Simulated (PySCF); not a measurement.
## Heteronuclear NMR

Molfile (atoms numbered from 1):
```
C4H11FSi2
     RDKit          3D

 18 17  0  0  0  0  0  0  0  0999 V2000
    1.0537    0.1324    2.0575 F   0  0  0  0  0  0  0  0  0  0  0  0
    0.1295   -0.6833    1.4504 C   0  0  0  0  0  0  0  0  0  0  0  0
    0.0205   -0.4366   -0.0274 C   0  0  0  0  0  0  0  0  0  0  0  0
    1.0290    0.0347   -0.7562 C   0  0  0  0  0  0  0  0  0  0  0  0
    2.7640    0.4623   -0.1678 Si  0  0  0  0  0  4  0  0  0  0  0  0
   -1.3280   -0.7487   -0.5922 C   0  0  0  0  0  0  0  0  0  0  0  0
   -2.4812    0.7752   -0.4905 Si  0  0  0  0  0  4  0  0  0  0  0  0
   -0.8276   -0.4947    1.9497 H   0  0  0  0  0  0  0  0  0  0  0  0
    0.4467   -1.7156    1.6514 H   0  0  0  0  0  0  0  0  0  0  0  0
    0.8305    0.1780   -1.8119 H   0  0  0  0  0  0  0  0  0  0  0  0
    3.5755    0.6049   -1.3845 H   0  0  0  0  0  0  0  0  0  0  0  0
    2.7768    1.7233    0.5705 H   0  0  0  0  0  0  0  0  0  0  0  0
    3.3215   -0.6278    0.6344 H   0  0  0  0  0  0  0  0  0  0  0  0
   -1.2301   -1.0431   -1.6374 H   0  0  0  0  0  0  0  0  0  0  0  0
   -1.7753   -1.5879   -0.0569 H   0  0  0  0  0  0  0  0  0  0  0  0
   -3.7789    0.3968   -1.0529 H   0  0  0  0  0  0  0  0  0  0  0  0
   -1.8855    1.8671   -1.2566 H   0  0  0  0  0  0  0  0  0  0  0  0
   -2.6499    1.1693    0.9089 H   0  0  0  0  0  0  0  0  0  0  0  0
  1  2  1  0
  2  3  1  0
  3  4  2  0
  4  5  1  0
  3  6  1  0
  6  7  1  0
  2  8  1  0
  2  9  1  0
  4 10  1  0
  5 11  1  0
  5 12  1  0
  5 13  1  0
  6 14  1  0
  6 15  1  0
  7 16  1  0
  7 17  1  0
  7 18  1  0
M  END
```

In vacuum, non-relativistic, one computed conformer, equivalent nuclei averaged. GFN2-xTB structure; shielding tensors at PBE0/pcSseg-1 (GIAO); PySCF 2.14.

Question: What are the ¹⁹F shifts?

Answer: 
| atoms | environment | σ (ppm) | δ (ppm) |
| --- | --- | --- | --- |
| F1 | fluorine on an sp3 carbon | 416.0 | -214.8 |

Shieldings were converted by a linear fit to measured shifts: ¹⁹F: δ = 146.13 − 0.903σ +14.6 on sp3 carbon (rms 6.0 ppm, 223 shifts, 7.0 ppm with the 5 outliers that the fit left out vs CFCl3, solution or neat liquid). A few per cent of atoms miss by over 2 rms, more outside the fitted compound classes.

On a 400 MHz spectrometer ¹⁹F resonates near 376.4 MHz, so 1 ppm is 376.4 Hz.

Question: Where does ²⁹Si resonate?

Answer: 
| atoms | environment | σ (ppm) | δ (ppm) |
| --- | --- | --- | --- |
| Si7 | silicon bonded to C, 3 H | 416.1 | -62.0 |
| Si5 | silicon bonded to C, 3 H | 433.6 | -76.4 |

Shieldings were converted by a linear fit to measured shifts: ²⁹Si (scatter 8.9 ppm rms, 25.8 ppm with the 6 outliers that the fit left out vs TMS, solution or neat liquid). A few per cent of atoms miss by over 2 rms, more outside the fitted compound classes.

On a 600 MHz spectrometer ²⁹Si resonates near 119.2 MHz, so 1 ppm is 119.2 Hz.

The PBE0/pcSseg-1 NMR shielding run behind this (18 atoms in its input) took 69 s on one thread of Arm Neoverse N1, with a peak memory of 0.85 GiB. The host was shared, so the time is rough.
